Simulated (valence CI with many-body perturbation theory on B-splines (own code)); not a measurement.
Lr⁴⁰⁺: input, log and results

Computed by valence CI with perturbative core correlation (CI+MBPT): three valence electrons over a frozen Dirac-Fock core [Kr] 4d10 4f14, radial functions for each j: 6 s, 6 p, 5 d, 3 f, 1 g, with the one-electron correlation potential Σ1 (screened to all orders), the two-electron term Σ2, the three-electron term Σ3, Breit, model QED; selected single and double excitations, second order for the rest, scaled by the run's own slope (own B-spline code, finite nucleus).

Command, and the settings that its task file holds:

```sh
python run_cv.py task.json out
```

```
atom Lr  Z=103  mass_number=266  rms_radius_fm=5.9465
core [Kr] 4d10 4f14
valence 5s2 5p1
avg = 1
basis = S
breit = 1
cap = 10000
capref = 1200
cscale = 1
de = 0.0
dress = 0
ecut = 102.72
eps = 2e-08
extrap = 1
h = 0.27
hh = 1
l2 = 3
lcore = 6
maxit = 60
n2 = 5
natural = 1
nlev = 21
nno = [3, 3, 3, 2, 1]
nroot = 26
nsp = [3, 3, 2, 1, 0]
pt2 = 1
qed = 1
rpa = 1
s1 = 1
s2 = 1
s3 = 1
screen = 1
tol = 2e-05
whole = 1
```

It took 20 s on 1 thread of AMD EPYC 9R45 96-Core Processor (Zen 5) (shared host).

Log. The first blocks belong to the next ion, which gives the ionisation energy. Fields: 2J, parity (1 odd), roots, reference size, generating configurations, candidates as configurations/state functions, variational space P, stored matrix elements, Davidson steps; e2 is the range of second-order energies in hartree. The first line gives the box (bohr), its intervals, the orbitals and the steps of their self-consistent field. Window is the range of levels sought, series limit the energy at which the first omitted orbital would enter, core excitation an estimate of the first excitation out of the core, left out the lowest levels not solved, and shifts from estimates the range by which levels moved from their first estimate, all in cm⁻¹.

```
rmax 3.6 intervals 57 orbitals 36 references ['5s2 5p', '5s 5p2', '5s2 5d', '5p3', '5s2 5f'] scf 3 t 0.6
2J=0 par=0 roots 2 ref 15 generators 2 cand 92/92 P 107/107 nnz 0 it 0
   second order: generators 7 cand 0/0 e2 -0.00000 -0.00000
reference levels 244, estimated 21, window 2348758 1/cm; series limit 5431469, core excitation 2935947
2J=1 par=1 roots 2 ref 25 generators 3 cand 437/627 P 561/827 nnz 0 it 0
2J=1 par=1 roots 2 ref 25 generators 8 cand 809/1220 P 678/993 nnz 0 it 0
   second order: generators 12 cand 847/1294 e2 -0.00000 -0.00000
2J=1 par=0 roots 3 ref 22 generators 4 cand 375/547 P 632/926 nnz 0 it 0
2J=1 par=0 roots 3 ref 22 generators 8 cand 532/789 P 749/1079 nnz 0 it 0
   second order: generators 14 cand 928/1399 e2 -0.00000 -0.00000
2J=3 par=1 roots 2 ref 39 generators 4 cand 583/1285 P 845/1662 nnz 0 it 3
2J=3 par=1 roots 2 ref 39 generators 8 cand 530/1178 P 880/1727 nnz 0 it 3
   second order: generators 13 cand 721/1618 e2 -0.00000 -0.00000
2J=3 par=0 roots 4 ref 31 generators 6 cand 693/1476 P 806/1598 nnz 0 it 4
2J=3 par=0 roots 4 ref 31 generators 12 cand 810/1821 P 934/1849 nnz 0 it 4
   second order: generators 18 cand 882/2027 e2 -0.00001 -0.00000
2J=5 par=0 roots 2 ref 29 generators 4 cand 535/1254 P 702/1454 nnz 0 it 3
2J=5 par=0 roots 2 ref 29 generators 9 cand 1154/2986 P 817/1695 nnz 0 it 4
   second order: generators 14 cand 1234/3179 e2 -0.00000 -0.00000
left out: unestimated 3882290, estimated 3041423, shifts from estimates -11 to 1
operators 3.1
```

The Davidson iterations converged. The settings are bad on purpose, so the numbers may not be properties of the ion.

No measured spectrum was set against this ion. As an estimate, large intervals hold to a few tenths of a per cent, small ones and those within an open d or f shell to about a per cent. The list stops below the first excitations out of the core.

```yaml
Valence_energy: -191.8799 hartree
Ionisation_energy: "1637.2 eV (NIST: 1620 ± 80 eV (theoretical))"
Reference_configurations_for_the_orbitals: 5s2 5p, 5s 5p2, 5s2 5d, 5p3, 5s2 5f
Radial_orbitals: 36
Box_radius: 3.642 bohr
Largest_variational_space: 1849
Lowest_levels: (5s^2 5p1/2) J=1/2 0.00, (5s 5p1/2^2) J=1/2 91.80, (5s^2 5p3/2) J=3/2 154.50, (5s 5p1/2 5p3/2) J=3/2 [a] 235.69, (5s 5p1/2 5p3/2) J=5/2 242.38, (5s 5p1/2 5p3/2) J=3/2 [b] 250.70, (5s 5p1/2 5p3/2) J=1/2 251.40 eV
```

Levels are named by their leading jj configuration (3d3/2^4 stands for four electrons in 3d with j = 3/2), which in mixed levels can hold well under half, so a name can repeat and another be missing. Letters in brackets count levels of one name in rising energy.
